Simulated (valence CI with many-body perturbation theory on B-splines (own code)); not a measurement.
No⁸⁶⁺: electric-dipole lines

Computed by relativistic CI+MBPT: six valence electrons over a frozen Dirac-Fock core [Ne], radial functions for each j: 9 s, 9 p, 8 d, 6 f, 3 g, 1 h, with the one-electron correlation potential Σ1, the two-electron term Σ2, the three-electron term Σ3, Breit, model QED; selected CI, second order for the rest, scaled by the run's own slope (own B-spline code, finite nucleus).

The last digits are not significant, and no measured levels were compared; by estimate large intervals hold to a few tenths of a per cent, small ones and those within an open d or f shell to about a per cent. Among the levels kept, up to 1400 cm⁻¹ of a level comes from second order outside the variational space, and about a tenth of that is noise between levels of different J, which matters for small intervals.

Lines 151 to 194 of 194 in falling wavelength, among levels below 2515.0 eV, chosen from the strongest by gf and those to the six lowest levels. Wavelengths and rates use the calculated energies. Electric multipoles are in the length gauge with retardation, E1 and E2 with the static RPA response of the core. Weak lines are less certain than strong ones. Lines between different terms over intervals too small for the method are left out, as are lines whose strength nearly cancels. The highest levels of a list are the least certain.

Levels are named by their leading jj configuration (3d3/2^4 stands for four electrons in 3d with j = 3/2), which in mixed levels can hold well under half, so a name can repeat and another be missing. Letters in brackets count levels of one name in rising energy.

| λ vac (nm) | Upper | Lower | A (s⁻¹) | log gf | Branch % |
| --- | --- | --- | --- | --- | --- |
| 0.6018 | (3s 3p1/2^2 3p3/2^2 3d3/2) J=3 | (3s^2 3p1/2^2 3p3/2 3d3/2) J=2 | 8.03e+12 | -0.52 | 92.4 |
| 0.5997 | (3s 3p1/2^2 3p3/2^3) J=2 | (3s^2 3p1/2^2 3p3/2^2) J=2 | 1.36e+13 | -0.43 | 99.5 |
| 0.5987 | (3s 3p1/2^2 3p3/2^2 3d3/2) J=1 [b] | (3s^2 3p1/2^2 3p3/2 3d3/2) J=0 | 2.46e+11 | -2.40 | 2.0 |
| 0.5985 | (3s 3p1/2^2 3p3/2^2 3d3/2) J=1 [b] | (3s^2 3p1/2^2 3p3/2 3d3/2) J=1 | 5.15e+11 | -2.08 | 4.3 |
| 0.5972 | (3s^2 3p1/2 3p3/2 3d3/2^2) J=2 | (3s^2 3p1/2^2 3p3/2 3d3/2) J=1 | 1.21e+12 | -1.49 | 27.5 |
| 0.5970 | (3s^2 3p1/2 3p3/2 3d3/2^2) J=2 | (3s^2 3p1/2^2 3p3/2 3d3/2) J=3 | 2.62e+11 | -2.15 | 5.9 |
| 0.5966 | (3s^2 3p1/2 3p3/2^2 3d3/2) J=1 [b] | (3s^2 3p1/2^2 3p3/2^2) J=0 | 4.26e+12 | -1.17 | 42.0 |
| 0.5950 | (3s^2 3p1/2 3p3/2^2 3d3/2) J=1 [a] | (3s^2 3p1/2^2 3p3/2^2) J=2 | 3.50e+12 | -1.25 | 65.1 |
| 0.5945 | (3s 3p1/2^2 3p3/2^2 3d3/2) J=1 [b] | (3s^2 3p1/2^2 3p3/2 3d3/2) J=2 | 1.12e+13 | -0.75 | 92.4 |
| 0.5940 | (3s^2 3p1/2 3p3/2 3d3/2^2) J=1 | (3s^2 3p1/2^2 3p3/2 3d3/2) J=0 | 1.45e+12 | -1.64 | 25.6 |
| 0.5939 | (3s^2 3p1/2 3p3/2 3d3/2^2) J=1 | (3s^2 3p1/2^2 3p3/2 3d3/2) J=1 | 5.32e+11 | -2.07 | 9.4 |
| 0.5935 | (3s 3p1/2^2 3p3/2^2 3d3/2) J=0 | (3s^2 3p1/2^2 3p3/2 3d3/2) J=1 | 1.36e+13 | -1.14 | 98.0 |
| 0.5932 | (3s^2 3p1/2 3p3/2 3d3/2^2) J=2 | (3s^2 3p1/2^2 3p3/2 3d3/2) J=2 | 2.83e+12 | -1.13 | 63.9 |
| 0.5932 | (3s^2 3p1/2 3p3/2 3d3/2^2) J=3 [a] | (3s^2 3p1/2^2 3p3/2 3d3/2) J=3 | 9.11e+12 | -0.47 | 66.8 |
| 0.5915 | (3s^2 3p1/2 3p3/2^2 3d3/2) J=2 [a] | (3s^2 3p1/2^2 3p3/2^2) J=2 | 6.66e+10 | -2.76 | 52.4 |
| 0.5901 | (3s 3p1/2^2 3p3/2^2 3d3/2) J=2 [b] | (3s^2 3p1/2^2 3p3/2 3d3/2) J=1 | 7.03e+11 | -1.74 | 4.6 |
| 0.5899 | (3s 3p1/2^2 3p3/2^2 3d3/2) J=2 [b] | (3s^2 3p1/2^2 3p3/2 3d3/2) J=3 | 1.40e+13 | -0.44 | 92.2 |
| 0.5899 | (3s^2 3p1/2 3p3/2 3d3/2^2) J=1 | (3s^2 3p1/2^2 3p3/2 3d3/2) J=2 | 3.52e+12 | -1.26 | 62.3 |
| 0.5894 | (3s^2 3p1/2 3p3/2 3d3/2^2) J=3 [a] | (3s^2 3p1/2^2 3p3/2 3d3/2) J=2 | 4.33e+12 | -0.80 | 31.8 |
| 0.5885 | (3s^2 3p1/2 3p3/2^2 3d3/2) J=3 [a] | (3s^2 3p1/2^2 3p3/2^2) J=2 | 8.15e+11 | -1.53 | 94.1 |
| 0.5880 | (3s^2 3p1/2 3p3/2^2 3d3/2) J=1 [b] | (3s^2 3p1/2^2 3p3/2^2) J=2 | 5.75e+12 | -1.05 | 56.6 |
| 0.5864 | (3s^2 3p1/2 3p3/2 3d3/2^2) J=3 [b] | (3s^2 3p1/2^2 3p3/2 3d3/2) J=3 | 6.93e+12 | -0.60 | 14.4 |
| 0.5863 | (3s^2 3p1/2 3p3/2 3d3/2^2) J=4 | (3s^2 3p1/2^2 3p3/2 3d3/2) J=3 | 1.89e+13 | -0.06 | 99.8 |
| 0.5862 | (3s 3p1/2^2 3p3/2^2 3d3/2) J=2 [b] | (3s^2 3p1/2^2 3p3/2 3d3/2) J=2 | 2.34e+11 | -2.22 | 1.5 |
| 0.5831 | (3s 3p1/2^2 3p3/2^2 3d3/2) J=1 [c] | (3s^2 3p1/2^2 3p3/2 3d3/2) J=0 | 3.26e+13 | -0.30 | 53.5 |
| 0.5830 | (3s 3p1/2^2 3p3/2^2 3d3/2) J=1 [c] | (3s^2 3p1/2^2 3p3/2 3d3/2) J=1 | 2.65e+13 | -0.39 | 43.5 |
| 0.5827 | (3s^2 3p1/2 3p3/2 3d3/2^2) J=3 [b] | (3s^2 3p1/2^2 3p3/2 3d3/2) J=2 | 4.12e+13 | 0.17 | 85.5 |
| 0.5813 | (3s 3p1/2^2 3p3/2^2 3d3/2) J=2 [c] | (3s^2 3p1/2^2 3p3/2 3d3/2) J=1 | 4.17e+13 | 0.02 | 50.7 |
| 0.5811 | (3s 3p1/2^2 3p3/2^2 3d3/2) J=2 [c] | (3s^2 3p1/2^2 3p3/2 3d3/2) J=3 | 5.88e+11 | -1.83 | 0.7 |
| 0.5796 | (3s^2 3p1/2 3p3/2^2 3d3/2) J=2 [b] | (3s^2 3p1/2^2 3p3/2^2) J=2 | 2.99e+12 | -1.12 | 98.7 |
| 0.5791 | (3s 3p1/2^2 3p3/2^2 3d3/2) J=1 [c] | (3s^2 3p1/2^2 3p3/2 3d3/2) J=2 | 1.74e+12 | -1.58 | 2.9 |
| 0.5775 | (3s 3p1/2^2 3p3/2^2 3d3/2) J=2 [c] | (3s^2 3p1/2^2 3p3/2 3d3/2) J=2 | 3.99e+13 | 0.00 | 48.4 |
| 0.5743 | (3s^2 3p1/2 3p3/2^2 3d3/2) J=1 [c] | (3s^2 3p1/2^2 3p3/2^2) J=0 | 9.01e+12 | -0.87 | 13.1 |
| 0.5736 | (3s^2 3p1/2 3p3/2^2 3d3/2) J=3 [b] | (3s^2 3p1/2^2 3p3/2^2) J=2 | 5.14e+13 | 0.25 | 99.9 |
| 0.5692 | (3s^2 3p1/2 3p3/2^2 3d3/2) J=2 [c] | (3s^2 3p1/2^2 3p3/2^2) J=2 | 8.53e+13 | 0.32 | 100.0 |
| 0.5685 | (3s^2 3p1/2 3p3/2^2 3d3/2) J=1 [d] | (3s^2 3p1/2^2 3p3/2^2) J=0 | 7.10e+13 | 0.01 | 51.2 |
| 0.5664 | (3s^2 3p1/2 3p3/2^2 3d3/2) J=1 [c] | (3s^2 3p1/2^2 3p3/2^2) J=2 | 5.98e+13 | -0.06 | 86.8 |
| 0.5607 | (3s^2 3p1/2 3p3/2^2 3d3/2) J=1 [d] | (3s^2 3p1/2^2 3p3/2^2) J=2 | 6.77e+13 | -0.02 | 48.8 |
| 0.5074 | (3s^2 3p1/2 3p3/2^2 3d5/2) J=1 | (3s^2 3p1/2^2 3p3/2^2) J=0 | 5.86e+10 | -3.17 | 6.7 |
| 0.5065 | (3s^2 3p1/2 3p3/2^2 3d5/2) J=3 [a] | (3s^2 3p1/2^2 3p3/2^2) J=2 | 9.38e+09 | -3.60 | 16.5 |
| 0.5011 | (3s^2 3p1/2 3p3/2^2 3d5/2) J=1 | (3s^2 3p1/2^2 3p3/2^2) J=2 | 1.11e+10 | -3.90 | 1.3 |
| 0.4962 | (3s^2 3p1/2 3p3/2^2 3d5/2) J=2 [a] | (3s^2 3p1/2^2 3p3/2^2) J=2 | 3.50e+08 | -5.19 | 0.2 |
| 0.4944 | (3s^2 3p1/2 3p3/2^2 3d5/2) J=3 [b] | (3s^2 3p1/2^2 3p3/2^2) J=2 | 6.13e+07 | -5.80 | 0.2 |
| 0.4933 | (3s^2 3p1/2 3p3/2^2 3d5/2) J=2 [b] | (3s^2 3p1/2^2 3p3/2^2) J=2 | 4.36e+09 | -4.10 | 0.1 |

(1) How does gf follow from A for the line at 0.5945 nm?

Answers

(1) gf = 1.4992 × (2J+1)_upper × A / σ², with σ = 16820248 cm⁻¹ and 2J+1 = 3: gf = 0.178.

Cost: the calculation behind this needed 6.2 min of wall time on one thread of Intel Xeon at 2.3 GHz. The host was shared with other jobs.
